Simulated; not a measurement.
`O[SiH2][AlH][Cl]` + CH₃NH₂ → `C[NH][AlH][Cl]` + silanol at 700 K and 1 bar (cleavage of the Al–Si bond).

Isolated molecules relaxed with PBE0-D4/def2-TZVP; ΔE leaves out vibrations. CCSD(T)/CBS adds triple-zeta CCSD(T) − MP2 to the extrapolated MP2 energy (def2 sets, frozen cores). One conformer a species, not always the lowest.

| species | CCSD(T)/CBS energy (Eh) | H − E (kJ/mol) | S (J/(mol·K)) |
| --- | --- | --- | --- |
| `O[SiH2][AlH][Cl]` | -1068.55078 | 176.6 | 473.9 |
| CH₃NH₂ | -95.75281 | 207.6 | 296.6 |
| `C[NH][AlH][Cl]` | -797.65353 | 231.9 | 426.2 |
| `O[SiH3]` | -366.69042 | 144.6 | 321.7 |

H − E and S are ideal-gas, rigid-rotor, harmonic terms from PBE0-D4/def2-TZVP, for one conformer and one mirror image of each species. 1 Eh = 2625.50 kJ/mol, R = 8.31446 J/(mol·K).

Task: By hand: ΔE, ΔH, ΔS and ΔG.

Result: ΔE = (-797.65353) + (-366.69042) − (-1068.55078) − (-95.75281) = -0.04036 Eh = -106.0 kJ/mol. Δ(H − E) = 231.9 + 144.6 − 176.6 − 207.6 = -7.7, so ΔH = -113.7 kJ/mol. ΔS = 426.2 + 321.7 − 473.9 − 296.6 = -22.6 J/(mol·K). ΔG = -113.7 − 700 × (-22.6)/1000 = -97.9 kJ/mol.

Task: By hand: the equilibrium constant, and the temperature at which ΔG would vanish if ΔH and ΔS stayed fixed.

Result: log₁₀ K = −ΔG/(RT ln 10) = 7.3. ΔG = 0 at ΔH/ΔS = 5031 K, far beyond where these terms or the molecules hold.

ΔH outweighs TΔS. A doubt of 5 kJ/mol in ΔE shifts log₁₀ K by 0.4 here. Other conformers and mirror images would add mixing entropy, several J/(mol·K) or more a flexible species. Modes under 60 cm⁻¹, often nearly free rotors, make the harmonic entropy too high. These are equilibria of isolated gas molecules and say nothing of rates. Largest T1 diagnostic: 0.011 (customary marks: 0.02 for closed shells, 0.045 for open ones).

Wall times of runs on species here (6 to 9 atoms): PBE0-D4/def2-TZVP relaxation (4 runs), 4.4 to 84 s each; PBE0-D4/def2-TZVP vibrational analysis (4 runs), 22 s to 4.2 min each. They ran on 2 threads of Arm Neoverse V1 (where recorded). Some hosts were shared with other jobs. The program was a development build.
